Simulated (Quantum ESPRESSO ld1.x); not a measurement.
Values are calculated unless marked as measured or tabulated.
All-electron atom: Fr15+ in [Xe] 4f14 5d4. Level of theory: non-relativistic Kohn-Sham, LDA (Slater exchange, VWN5 correlation), spin-unpolarised, spherical densities, point nucleus; relativity is left out, which matters for an element this heavy (ld1.x of Quantum ESPRESSO 7.5).

Normalised radial functions P(r) = r R(r), r in bohr:

r	5s	6p
0.0007694	0.0484	0.0006
0.001176	0.0714	0.0013
0.001811	0.1038	0.0031
0.002767	0.1452	0.0069
0.004262	0.1937	0.0153
0.006513	0.2351	0.0323
0.01003	0.2412	0.0653
0.01533	0.1641	0.1195
0.02361	-0.0397	0.1899
0.03608	-0.3053	0.2277
0.05558	-0.3737	0.1318
0.08493	0.0491	-0.1399
0.1308	0.5580	-0.3160
0.1999	0.0532	0.0450
0.3079	-0.8061	0.4489
0.4743	0.1309	-0.1626
0.7248	1.3519	-0.6157
1.116	0.8011	0.4977
1.706	0.1111	0.9588
2.628	0.0021	0.2268
4.015	0.0000	0.0069

5s: eigenvalue -434.23 eV, 4 radial nodes at r = 0.0221, 0.0821, 0.204, 0.458 bohr, <r> = 0.804 bohr, 90 % of the charge inside 1.13 bohr. 6p (empty): eigenvalue -202.56 eV, 4 radial nodes at r = 0.0699, 0.193, 0.440, 0.957 bohr, <r> = 1.52 bohr, 90 % of the charge inside 2.10 bohr.

Cost: the calculation behind this took 1 s on one thread (processor not recorded).
